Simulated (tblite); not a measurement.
Species: C4H6NSi (doublet state).
SMILES: `N#C[Si@H]1[CH]CC1`

Method: GFN2-xTB as coded in tblite; computed harmonic values from a numerical Hessian at the method's own geometry, unscaled. The method is semi-empirical: single wavenumbers can be off by several per cent or more. Modes of hydrogen on silicon can be 10 to 20 % off. Open shells enter through the occupations alone, without spin polarisation, and single modes of such species can be off by tens of per cent.

Harmonic wavenumbers (cm⁻¹): 72.5, 103.1, 165.6, 298.6, 314.8, 360.7, 502.4, 522.5, 618.8, 652.6, 711.5, 723.4, 821.8, 862.9, 992.0, 1007.5, 1039.3, 1158.1, 1158.6, 1219.5, 1257.6, 1434.5, 1481.5, 2235.9, 2345.6, 2889.6, 2930.6, 3019.0, 3030.2, 3082.9.

A = 6642, B = 1793, C = 1731 MHz; mass 96.027 u (most abundant isotopes); point group C1, symmetry number 1; spin multiplicity 2.

Question: Zero-point energy?

Answer: ½Σν̃ = 18507 cm⁻¹ = 52.91 kcal/mol.

Question: What is S at 500 K and 1 bar for an ideal gas of classical rigid rotors and harmonic oscillators?

Answer: Translation 42.19, rotation 28.69, vibration 30.36, spin (R ln 2) 1.38: S = 102.6 cal/(mol K).

Question: And Cp and H(500 K) − H(0)?

Answer: Cp = 38.80 cal/(mol K), of which vibrations give 30.85 (their classical limit is 30 R = 59.6); H(500 K) − H(0) = 12.03 kcal/mol without the zero-point energy, 8.06 from vibrations.

Question: Which modes carry the vibrational entropy at 500 K?

Answer: 72.5 cm⁻¹: 5.11; 103.1 cm⁻¹: 4.41; 165.6 cm⁻¹: 3.48; 298.6 cm⁻¹: 2.35; 314.8 cm⁻¹: 2.25; 360.7 cm⁻¹: 2.00 cal/(mol K); the other 24 give 10.77 together.

Question: Blend soft modes into free rotors: weight 1/[1 + (100 cm⁻¹/ν̃)⁴] for the oscillator and the rest for a rotor with moment μB/(μ + B), μ = h/(8π²ν), B = 10⁻⁴⁴ kg m². What vibrational entropy results?

Answer: 28.68 cal/(mol K) in place of 30.36, which changes −T·S at 500 K by +0.84 kcal/mol.

Hindered rotation and anharmonicity are outside this model. The structure is chiral; the term R ln 2 for an equal mix with its mirror image is left out.

Cost: the GFN2-xTB harmonic vibrations run behind this (12 atoms in its input) needed 0.31 s on one thread of Arm Neoverse V1, with a peak memory of 0.18 GiB. The host was shared, so the time is rough.
